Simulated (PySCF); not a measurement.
Unknown compound

The spectra below were simulated for a compound C₅H₇BO₂.

¹H NMR (500 MHz, computed): δ 4.13 (s, 4H), 1.93 (s, 3H).

¹³C{¹H} NMR (computed): δ 106.0, 81.5, 67.9 (2C), 5.5.

Theoretical values (PySCF 2.14): PBE0-D3(BJ)/def2-SVP geometry, shielding tensors at PBE0/pcSseg-1 (GIAO), couplings computed with B3LYP/pcJ-1 (spin–dipole term only in couplings to heteroatoms). No solvent, no relativistic terms, a single conformation, averaged over atoms made equivalent by symmetry, fast rotation or ring inversion.

References, each an isolated molecule treated in the same way: ¹H (31.27 ppm), ¹³C (184.41 ppm) against TMS.

Question: Which of these isomers gave the spectra?
A. C=CC1=[O+][BH2-]OC=C1
B. CC#CB1OCCO1
C. C#C/C(C)=C/B(O)O
D. OB(O)C1=CC=CC1

Answer: B. 

1. 4 carbon signals for 5 carbons: some carbons are equivalent by symmetry or fast rotation.
2. Carbon types of the structure: 2 × C, 2 × CH2, 1 × CH3, which accounts for all hydrogens.
3. δC 106.0, 81.5: alkyne carbon.
4. δC 67.9: sp3 CH2 bonded to O; pulled downfield by the heteroatom.
5. δC 5.5: propargylic methyl carbon; aliphatic region, no heteroatom directly attached.
6. δH 4.13: hydrogen on an sp3 CH2 bonded to O; its carbon carries O, hence the downfield position.
7. δH 1.93: hydrogen on a propargylic methyl carbon.

The others: C=CC1=[O+][BH2-]OC=C1 would give 5 carbon signals, not 4; C#C/C(C)=C/B(O)O would give 5 carbon signals, not 4; OB(O)C1=CC=CC1 would give 5 carbon signals, not 4.

A carbon bonded to boron is broadened by the quadrupolar boron nucleus and is often missing from a measured spectrum. Shifts are as computed. Against solution values, carbons near 30 ppm lie about +2 ppm off and those near 130 ppm about +5 ppm. Of 1211 compounds with measured shifts, 218 miss one by over three times the rms of a fit or turn the order of signals round; such compounds aren't used in these exercises.

Wall times with 15 atoms in the input: PBE0/pcSseg-1 NMR shielding (4 runs), 21 to 51 s each; B3LYP/pcJ-1 indirect spin-spin coupling, 2 min. They ran on one thread of various Arm Neoverse and Intel Xeon processors. Each time covers all that its run computed. The hosts were shared with other jobs.
